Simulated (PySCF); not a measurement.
GeH2S, SMILES [SH][GeH] (connectivity only; charge and spin as stated), neutral, multiplicity 1. Heavy atoms are numbered as in [GeH:1][SH:3]. Hydrogens are named by the atom that carries them.

Geometry: PBE0-D3(BJ)/def2-TZVP.

The numbers are results of PySCF with PBE0/def2-TZVPD, not measurements.

Atomic charges (e), one atom of each kind:

```csv
atom,IAO,meta-Löwdin
Ge1 (GeH),0.22,(withheld)
H on Ge1,-0.11,(withheld)
S3 (SH),-0.21,(withheld)
H on S3,0.10,(withheld)
```

### Question
Some entries are withheld; supply them. (Estimate from the structure and the level; the computed values follow.)

### Answer

- Ge1 (GeH), meta-Löwdin: 0.18
- H on Ge1, meta-Löwdin: -0.08
- S3 (SH), meta-Löwdin: -0.21
- H on S3, meta-Löwdin: 0.10
